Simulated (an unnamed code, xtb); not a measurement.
**FGaH2OSi2: which of two structures lies lower**

We compare a, a singlet given by its coordinates, with b, a singlet given by its coordinates. Both are isolated molecules in the gas phase, relaxed with r2SCAN-D4/def2-SVP.

a (Å):

| atom | x (Å) | y (Å) | z (Å) |
| --- | --- | --- | --- |
| F | -0.8695 | -0.3466 | 0.8186 |
| Ga | 3.0953 | -1.4225 | 1.0348 |
| O | 1.5314 | -0.7555 | 1.9905 |
| Si | 0.6651 | 0.1514 | 0.9727 |
| Si | 2.0816 | 0.8459 | -0.6557 |
| H | 1.4182 | 1.6634 | -1.7292 |
| H | 2.8804 | 1.8248 | 0.1687 |

Close contacts (Å): F1–Si4 1.62, Ga2–O3 1.95, Ga2–Si4 2.90, Ga2–Si5 3.01, O3–Si4 1.62, Si4–Si5 2.27, Si5–H6 1.50, Si5–H7 1.51.

b (Å):

```xyz
7

F     1.1642    0.7033   -0.1275
Ga    2.0245   -1.4457    0.2221
O     0.2013   -1.9233    0.0068
Si   -0.4952    0.9632   -0.3959
Si   -1.3260   -1.3839   -0.2709
H    -0.5353    1.7083   -1.6982
H    -0.8787    1.9550    0.6634
```

Close contacts (Å): F1–Si4 1.70, Ga2–O3 1.90, O3–Si5 1.64, Si4–Si5 2.49, Si4–H6 1.50, Si4–H7 1.50.

Quicker runs give these differences E(b) − E(a): GFN2-xTB −101.7 kJ/mol; HF/STO-3G −96.0 kJ/mol (at GFN2-xTB geometries); r2SCAN-D4/def2-SVP//GFN2-xTB +35.1 kJ/mol.

Question: Estimate E(b) − E(a) at the level CCSD(T)/def2-SVP + ΔMP2/def2-TZVPP.

Answer: Not settled: CCSD(T)/def2-SVP + ΔMP2/def2-TZVPP gives E(b) − E(a) = +9.8 kJ/mol, but this leans on the basis-set step: CCSD(T) alone gives −19.3 kJ/mol.

Level by level:

```
                             level            geometry  E(b) − E(a) (kJ/mol)  departure from the last row (kJ/mol)  job, with rough time for the two
                          GFN2-xTB            GFN2-xTB                  −101.7                                −111.5                      optimisation
                         HF/STO-3G            GFN2-xTB                   −96.0                                −105.8               single point, 1.6 s
      r2SCAN-D4/def2-SVP//GFN2-xTB            GFN2-xTB                   +35.1                                 +25.3               single point, 2.2 s
                r2SCAN-D4/def2-SVP  r2SCAN-D4/def2-SVP                   +12.3                                  +2.5                optimisation, 34 s
                       HF/def2-SVP  r2SCAN-D4/def2-SVP                   −62.0                                 −71.8           part of the CCSD(T) run
                      MP2/def2-SVP  r2SCAN-D4/def2-SVP                    −9.9                                 −19.7           part of the CCSD(T) run
                  CCSD(T)/def2-SVP  r2SCAN-D4/def2-SVP                   −19.3                                 −29.1                      single point
CCSD(T)/def2-SVP + ΔMP2/def2-TZVPP  r2SCAN-D4/def2-SVP                    +9.8                                                      single point, 23 s
```

GFN2-xTB, HF/STO-3G, HF/def2-SVP, MP2/def2-SVP, CCSD(T)/def2-SVP put the two in the other order. The largest departure from CCSD(T)/def2-SVP + ΔMP2/def2-TZVPP is that of GFN2-xTB, 111.5 kJ/mol. The last row adds to CCSD(T) the change of the MP2 difference between the two basis sets, here +29.1 kJ/mol, a large step that makes the value less sure.

With harmonic frequencies from r2SCAN-D4/def2-SVP (ideal gas, rigid rotor, one conformer each, 298.15 K, 1 atm): the zero-point term adds +0.5 kJ/mol; ΔH is +10.5 and ΔG +10.0 kJ/mol.

The correlated steps freeze 21 core orbitals; the filled d shell of Ga is correlated, in a basis made for valence electrons. Mirror images aren't counted in ΔG. Programs: unnamed code, xtb 6.7.1; the last row on 2 threads of Intel(R) Xeon(R) 6975P-C (Granite Rapids) on a shared host.
